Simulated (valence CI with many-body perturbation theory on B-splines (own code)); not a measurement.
**E1 transitions of Cf⁸⁴⁺**

Calculated by configuration interaction combined with many-body perturbation theory (CI+MBPT): four valence electrons over a frozen Dirac-Fock core [Ne], a basis of 11 s, 11 p, 10 d, 8 f, 5 g, 2 h functions for each j, with the one-electron correlation potential Σ1, the two-electron term Σ2, the three-electron term Σ3, Breit, model QED; selected CI, second order for the rest, scaled by the run's own slope (own B-spline code, finite nucleus).

The last digits are not significant, and no measured levels were compared; by estimate large intervals hold to a few tenths of a per cent, small ones and those within an open d or f shell to about a per cent. Among the levels kept, up to 600 cm⁻¹ of a level comes from second order outside the variational space, and about a tenth of that is noise between levels of different J, which matters for small intervals.

Lines 101 to 150 of 541 in falling wavelength, among levels below 401.84 Ry, chosen from the strongest by gf and those to the six lowest levels. Wavelengths and rates use the calculated energies. Electric multipoles are in the length gauge, E1 and E2 with the static RPA response of the core. Weak lines are less certain than strong ones. Lines between different terms over intervals too small for the method are left out, as are lines whose strength nearly cancels. Where a level lies close to another of its J and parity, the split of strength between their lines is uncertain. The highest levels of a list are the least certain.

Levels are named by their leading jj configuration (3d3/2^4 stands for four electrons in 3d with j = 3/2), which in mixed levels can hold well under half, so a name can repeat and another be missing. Letters in brackets count levels of one name in rising energy.

```csv
λ vac (nm),Upper,Lower,A (s⁻¹),S (a.u.)
2.000,(3s 3p1/2 3d5/2^2) J=2 [b],(3s 3p1/2 3p3/2 3d5/2) J=1 [c],3.52e+11,6.94e-03
1.998,(3s 3p1/2 3d3/2 3d5/2) J=2 [d],(3s 3p1/2 3p3/2 3d3/2) J=1 [d],6.06e+11,1.19e-02
1.997,(3p1/2^2 3d3/2 3d5/2) J=4,(3p1/2^2 3p3/2 3d3/2) J=3,5.96e+11,2.11e-02
1.996,(3s 3p1/2^2 3d5/2) J=2,(3s^2 3p1/2 3d3/2) J=2,4.51e+08,8.86e-06
1.995,(3s 3p1/2 3p3/2 3d5/2) J=1 [c],(3s 3p1/2 3p3/2^2) J=1 [b],4.12e+11,4.84e-03
1.995,(3s 3p1/2 3d5/2^2) J=1 [a],(3s 3p1/2 3p3/2 3d5/2) J=1 [c],5.67e+11,6.67e-03
1.994,(3s 3p1/2 3p3/2 3d5/2) J=3 [c],(3s 3p1/2 3p3/2^2) J=2 [b],2.16e+11,5.92e-03
1.991,(3p1/2^2 3d3/2 3d5/2) J=3,(3s 3p1/2 3d3/2^2) J=2 [b],4.18e+11,1.14e-02
1.990,(3s 3p1/2 3d5/2^2) J=4 [a],(3s 3p1/2 3p3/2 3d5/2) J=3 [a],1.44e+12,5.03e-02
1.990,(3s^2 3p3/2 3d5/2) J=2,(3s^2 3p3/2^2) J=2,8.74e+11,1.70e-02
1.990,(3s^2 3d3/2 3d5/2) J=3,(3s^2 3p3/2 3d3/2) J=2,1.20e+12,3.26e-02
1.984,(3s 3p1/2 3p3/2 3d5/2) J=0,(3s 3p1/2 3p3/2^2) J=1 [b],1.39e+12,5.37e-03
1.983,(3s 3p1/2 3d5/2^2) J=2 [a],(3s 3p1/2 3p3/2 3d5/2) J=1 [a],3.70e+11,7.11e-03
1.983,(3s 3p1/2 3d3/2 3d5/2) J=3 [a],(3s 3p1/2 3p3/2 3d3/2) J=3 [a],1.98e+11,5.33e-03
1.982,(3s 3p1/2 3d5/2^2) J=5,(3s 3p1/2 3p3/2 3d5/2) J=4 [b],8.75e+11,3.70e-02
1.982,(3s 3p1/2 3d3/2 3d5/2) J=3 [b],(3s 3p1/2 3p3/2 3d3/2) J=2 [b],5.40e+11,1.45e-02
1.976,(3s 3p1/2 3d3/2 3d5/2) J=3 [d],(3s 3p1/2 3p3/2 3d3/2) J=2 [d],7.29e+11,1.94e-02
1.974,(3s 3p3/2^2 3d5/2) J=1 [b],(3s 3p3/2^3) J=1,1.58e+12,1.80e-02
1.974,(3s^2 3p1/2 3d5/2) J=2,(3s^2 3p1/2 3p3/2) J=2,1.76e+11,3.34e-03
1.973,(3p1/2^2 3p3/2 3d5/2) J=2,(3p1/2^2 3p3/2^2) J=2,5.78e+11,1.10e-02
1.971,(3p1/2^2 3p3/2 3d5/2) J=4,(3s 3p1/2 3p3/2 3d3/2) J=3 [a],2.77e+11,9.41e-03
1.968,(3s 3p1/2^2 3d5/2) J=2,(3s 3p1/2^2 3p3/2) J=1,8.27e+11,1.55e-02
1.968,(3s^2 3d5/2^2) J=2,(3s^2 3p3/2 3d5/2) J=3,3.77e+11,7.09e-03
1.966,(3s 3p1/2 3p3/2 3d5/2) J=3 [b],(3s 3p1/2 3p3/2^2) J=3,9.22e+11,2.42e-02
1.964,(3s 3p1/2 3p3/2 3d5/2) J=2 [a],(3s 3p1/2 3p3/2^2) J=2 [a],8.54e+11,1.60e-02
1.963,(3s^2 3p1/2 3d5/2) J=3,(3s^2 3p1/2 3p3/2) J=2,1.17e+12,3.06e-02
1.961,(3s 3p1/2 3d5/2^2) J=4 [b],(3s 3p1/2 3p3/2 3d5/2) J=4 [c],5.30e+11,1.78e-02
1.960,(3s 3p1/2 3d3/2 3d5/2) J=1 [c],(3s^2 3d3/2^2) J=0 [a],4.81e+11,5.37e-03
1.959,(3s 3p1/2 3d3/2 3d5/2) J=3 [c],(3s 3p1/2 3p3/2 3d3/2) J=2 [c],1.21e+12,3.15e-02
1.957,(3p1/2^2 3d3/2 3d5/2) J=2,(3p1/2^2 3p3/2 3d3/2) J=1,5.95e+11,1.10e-02
1.954,(3s 3p1/2 3d5/2^2) J=1 [b],(3s 3p1/2 3p3/2 3d5/2) J=2 [d],9.51e+11,1.05e-02
1.951,(3s 3p1/2 3d5/2^2) J=4 [b],(3s 3p1/2 3p3/2 3d5/2) J=3 [c],2.03e+11,6.69e-03
1.950,(3s 3p1/2 3d3/2 3d5/2) J=2 [b],(3s 3p1/2 3p3/2 3d3/2) J=2 [b],6.48e+11,1.18e-02
1.950,(3s^2 3d3/2 3d5/2) J=2,(3s^2 3p3/2 3d3/2) J=2,5.31e+11,9.70e-03
1.946,(3s 3p1/2 3p3/2 3d5/2) J=4 [b],(3s 3p1/2 3p3/2^2) J=3,7.94e+11,2.60e-02
1.946,(3s 3p1/2 3p3/2 3d5/2) J=2 [d],(3s 3p1/2 3p3/2^2) J=1 [b],1.53e+12,2.78e-02
1.945,(3s 3p1/2 3d3/2 3d5/2) J=1 [c],(3s 3p1/2 3p3/2 3d3/2) J=1 [d],4.33e+11,4.71e-03
1.944,(3s^2 3p3/2 3d5/2) J=1,(3s^2 3p3/2^2) J=0,1.39e+12,1.52e-02
1.943,(3p1/2^2 3p3/2 3d5/2) J=1,(3p1/2^2 3p3/2^2) J=0,9.48e+11,1.03e-02
1.942,(3s 3p1/2 3d5/2^2) J=2 [b],(3s 3p1/2 3p3/2 3d5/2) J=1 [b],2.95e+11,5.34e-03
1.941,(3s^2 3d3/2 3d5/2) J=2,(3s^2 3p3/2 3d3/2) J=1,9.54e+11,1.72e-02
1.941,(3s 3p1/2 3d5/2^2) J=3 [b],(3s 3p1/2 3p3/2 3d5/2) J=3 [c],3.44e+11,8.70e-03
1.940,(3s 3p1/2 3d3/2 3d5/2) J=2 [a],(3s 3p1/2 3p3/2 3d3/2) J=1 [a],6.18e+11,1.11e-02
1.938,(3s 3p3/2^2 3d5/2) J=2 [a],(3s 3p3/2^3) J=2,1.79e+12,3.21e-02
1.937,(3s^2 3p1/2 3d5/2) J=2,(3s^2 3p1/2 3p3/2) J=1,1.30e+12,2.34e-02
1.937,(3s 3p1/2 3d5/2^2) J=3 [a],(3s 3p1/2 3p3/2 3d5/2) J=2 [b],2.88e+11,7.23e-03
1.937,(3s 3p3/2^2 3d5/2) J=3 [b],(3s 3p3/2^3) J=2,3.61e+11,9.05e-03
1.935,(3s 3p1/2^2 3d5/2) J=3,(3s 3p1/2^2 3p3/2) J=2,1.10e+12,2.76e-02
1.933,(3s 3p1/2 3p3/2 3d5/2) J=2 [c],(3s 3p1/2 3p3/2^2) J=1 [a],1.32e+12,2.35e-02
1.930,(3p1/2^2 3d3/2 3d5/2) J=1,(3p1/2^2 3p3/2 3d3/2) J=1,4.84e+11,5.15e-03
```

Cost: the calculation behind this took 3.2 min on one thread of Intel Xeon Platinum 8175M (Skylake/Cascade Lake). The host was shared with other jobs, which can slow a run.
